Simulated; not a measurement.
Cr(3-Clacac)3 (C₁₅H₁₈Cl₃CrO₆). Total charge 0; quartet. Geometry PBE-D4/def2-SVP.

```tsv
atom	x (Å)	y (Å)	z (Å)
Cr1	0.002	0.009	0.026
O2	-1.881	0.376	-0.333
C3	-2.394	1.316	-1.033
C4	-3.899	1.329	-1.129
C5	-1.623	2.309	-1.696
Cl6	-2.490	3.522	-2.638
C7	-0.207	2.404	-1.644
C8	0.511	3.508	-2.379
O9	0.531	1.589	-0.990
H10	-4.225	1.248	-2.185
H11	-4.307	2.288	-0.750
H12	-4.304	0.487	-0.541
H13	1.597	3.408	-2.207
H14	0.293	3.458	-3.465
H15	0.161	4.502	-2.036
O16	-0.509	-1.569	1.056
C17	-0.699	-2.766	0.646
C18	-1.118	-3.768	1.691
C19	-0.533	-3.165	-0.708
Cl20	-0.824	-4.860	-1.099
C21	-0.147	-2.302	-1.768
C22	0.013	-2.836	-3.168
O23	0.082	-1.052	-1.611
H24	-0.389	-4.602	1.750
H25	-2.093	-4.225	1.425
H26	-1.192	-3.259	2.668
H27	0.315	-2.010	-3.836
H28	0.774	-3.642	-3.193
H29	-0.933	-3.289	-3.526
O30	-0.093	1.092	1.646
C31	0.827	1.342	2.499
C32	0.434	2.209	3.668
C33	2.155	0.849	2.384
Cl34	3.306	1.304	3.641
C35	2.623	0.015	1.333
C36	4.057	-0.445	1.306
O37	1.881	-0.389	0.372
H38	1.056	3.126	3.703
H39	0.608	1.677	4.625
H40	-0.633	2.478	3.574
H41	4.215	-1.079	0.415
H42	4.746	0.424	1.279
H43	4.307	-1.012	2.226
```

Single mean-field runs in def2-SVP, def2-TZVP are fitted with def2-universal-jkfit.

Estimate the α-spin orbital energies around the gap (eV) with HF/STO-3G, HF/def2-TZVP, PBE-D4/def2-TZVP, B97M-V/def2-TZVP, PBE0-D4/def2-SVP.


| orbital | HF/STO-3G | HF/def2-TZVP | PBE-D4/def2-TZVP | B97M-V/def2-TZVP | PBE0-D4/def2-SVP |
| --- | --- | --- | --- | --- | --- |
| HOMO−5 | -9.45 | -11.79 | -5.83 | -6.43 | -7.92 |
| HOMO−4 | -9.45 | -11.79 | -5.82 | -6.41 | -7.84 |
| HOMO−3 | -9.05 | -11.48 | -5.42 | -6.06 | -7.62 |
| HOMO−2 | -6.50 | -8.91 | -5.21 | -5.66 | -6.39 |
| HOMO−1 | -6.46 | -8.87 | -4.75 | -5.34 | -6.26 |
| HOMO | -6.45 | -8.86 | -4.74 | -5.33 | -6.25 |
| LUMO | 5.30 | 2.35 | -2.29 | -2.16 | -1.37 |
| LUMO+1 | 5.35 | 2.57 | -2.28 | -2.08 | -1.28 |
| LUMO+2 | 5.36 | 2.58 | -2.27 | -2.07 | -1.27 |
| LUMO+3 | 9.56 | 2.75 | -1.87 | -1.60 | -0.79 |
| LUMO+4 | 9.59 | 3.82 | -1.87 | -1.60 | -0.79 |
| LUMO+5 | 9.59 | 3.84 | -0.38 | -0.15 | 0.91 |
| β HOMO | -6.61 | -8.88 | -5.39 | -5.63 | -6.36 |
| β LUMO | 5.15 | 2.04 | -3.14 | -2.82 | -2.02 |

Run times: 5 timed runs behind this (inputs of 43 atoms) needed 9.5 to 32 s of wall time each (median 21 s), on one NVIDIA H100 GPU, with 2 threads of AMD EPYC 7R13. Of these: PBE-D4/def2-TZVP single point, 21 s; PBE0-D4/def2-SVP single point, 30 s; B97M-V/def2-TZVP single point, 32 s. Launch command: `dft run in.yaml --threads 2 --pin off --events-out ev --progress --plain --max-ram 32768MiB --backend cuda --devices 0, --max-vram 18GiB`. The times give a sense of scale, and aren't a controlled comparison. The hosts and some GPUs were shared, and the program was a development build.
